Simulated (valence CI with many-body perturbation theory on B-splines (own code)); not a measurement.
## Bk LXV in brief

Method: configuration interaction combined with many-body perturbation theory (CI+MBPT): five valence electrons over a frozen Dirac-Fock core [Ar] 3d10, radial functions for each j: 11 s, 11 p, 10 d, 8 f, 5 g, 2 h, with the one-electron correlation potential Σ1, the two-electron term Σ2, the three-electron term Σ3, Breit, model QED; selected CI, second order for the rest, scaled by the run's own slope (own B-spline code, finite nucleus).

No measured spectrum was set against this ion. As an estimate, large intervals hold to a few tenths of a per cent, small ones and those within an open d or f shell to about a per cent. Among the levels kept, up to 2100 cm⁻¹ of a level comes from second order outside the variational space, and about a tenth of that is noise between levels of different J, which matters for small intervals.

Levels are named by their leading jj configuration (3d3/2^4 stands for four electrons in 3d with j = 3/2), which in mixed levels can hold well under half, so a name can repeat and another be missing.

Rates and lifetimes use the calculated energies. Strong lines usually hold to 10 to 20 %, long lifetimes can be off by a factor of two.

Q: What is the ground level?

A: (4s^2 4p1/2^2 4p3/2) J=3/2, composition 49 % 4s²4p³ ²P° + 27 % 4s²4p³ ²D° + 24 % 4s²4p³ ⁴S°, g = 1.335.

Q: How well does LS coupling describe the low levels?

A: Among the lowest 20 levels the leading LS term, summed over configurations, holds 55 % on average. For single configurations the figures are 54 % in LS and 98 % in jj coupling. Terms mix most in the J = 5/2 level at 24.491 Ry, where the leading one holds 35 %.

Q: What is the ionisation energy?

A: 4446.8 eV; NIST lists 4445 ± 24 eV (theoretical).

Q: Among levels below 97.138 Ry, which E1 lines absorb most strongly from the ground level?

A: to (4s^2 4p1/2 4p3/2 4d3/2) J=5/2 at 1.843 nm, f = 0.835; to (4s^2 4p1/2 4p3/2 4d3/2) J=3/2 at 1.834 nm, f = 0.789; to (4s 4p1/2^2 4p3/2^2) J=3/2 at 2.085 nm, f = 0.334.

Q: Name the longest-lived excited levels whose lifetime is computed, and their main decay.

A: (4s^2 4p1/2 4p3/2 4d5/2) J=9/2 at 53.963 Ry lives 14.2 ns, mostly by E2 to (4s^2 4p1/2^2 4d5/2) J=5/2; (4s^2 4p1/2 4p3/2^2) J=5/2 at 30.340 Ry lives 4.44 ns, mostly by M1 to (4s^2 4p1/2^2 4p3/2) J=3/2; (4s^2 4p1/2 4p3/2^2) J=1/2 at 31.093 Ry lives 2.58 ns, mostly by M1 to (4s^2 4p1/2^2 4p3/2) J=3/2.

Run time: the run behind this took 4.8 min of wall time on one thread of Arm Neoverse V1. The host was shared with other jobs.
